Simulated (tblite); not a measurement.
Species: C₅H₁₁OSi (doublet state).
Z-matrix (Å and degrees, GFN2-xTB geometry), rows numbered from 1:
```
C 
C   1  1.5303
O   2  1.4123  1  110.78
C   2  1.5441  1  114.42  3   128.29
C   4  1.5373  2   89.16  1   107.80
C   5  1.4950  4   89.22  2     7.50
Si  6  1.8420  2  131.89  1    84.36
H   1  1.0881  2  109.52  3   -56.19
H   1  1.0862  2  110.34  3  -176.68
H   1  1.0890  2  109.79  3    63.61
H   3  0.9633  2  108.50  1   -60.07
H   4  1.0863  2  111.09  1  -137.42
H   4  1.0874  2  115.52  1   -11.45
H   5  1.0935  4  113.82  2  -108.33
H   5  1.0917  4  116.36  2   125.70
H   7  1.4716  6  113.31  2    75.52
H   7  1.4638  6  108.38  2  -163.40
H   7  1.4704  6  107.91  2   -43.30
```

Structure optimised with GFN2-xTB, isolated species. This method treats the open shell by occupation alone, without spin polarisation.

Masses are those of the commonest isotopes; rigid-rotor values at the optimised geometry. The values belong to one conformer with, in the numbering `[CH3:1][C@@:2]1([OH:3])[CH2:4][CH2:5][C:6]1[SiH3:7]`, C1–C2–O3–H -60°, C1–C2–C4–C5 108°, C2–C4–C5–C6 8°, C4–C5–C6–Si7 159°, C1–C2–C6–C5 -108°.

**Question.** What are A, B and C (cm⁻¹)?

**Answer.** Ia = 170.72, Ib = 305.57, Ic = 364.80 u·Å²; 505379 MHz·u·Å²/I gives 2960, 1654 and 1385 MHz, that is A = 0.09874, B = 0.05517, C = 0.04621 cm⁻¹.

**Question.** What kind of rotor is it?

**Answer.** An asymmetric top: κ = (2 × 1654 − 2960 − 1385)/(2960 − 1385) = -0.66.

**Question.** What does the inertial defect say?

**Answer.** Not planar: Δ = Ic − Ia − Ib = -111.49 u·Å². For a rigid frame Δ = −2 Σ m c², so Σ m c² = 55.75 u·Å² lies off the ab plane: 15.26 from hydrogen and 40.49 from heavier atoms. The atom farthest from that plane is 2.10 Å away.

**Question.** Estimate the classical rotational partition function at 100 K, 200 K and 298.15 K.

**Answer.** Point group C1, symmetry number σ = 1; q = (√π/σ)·√((kT/h)³/(ABC)), k/h = 20836.6 MHz/K: 64700 at 100 K, 183000 at 200 K, 333000 at 298.15 K.

For this open shell read J as N, the rotation without spin; fine and hyperfine splittings come on top. Its GFN2-xTB frequencies are all real (lowest 38 cm⁻¹). Zero-point vibration and centrifugal distortion are left out.

These are computed values.

Wall-clock times with 18 atoms in the input: GFN2-xTB harmonic vibrations run, 0.6 s; GFN2-xTB geometry optimisation, 0.86 s. They ran on one thread of Arm Neoverse V1. The times give a sense of scale, and aren't a controlled comparison. The hosts were shared with other jobs, which can slow a run.
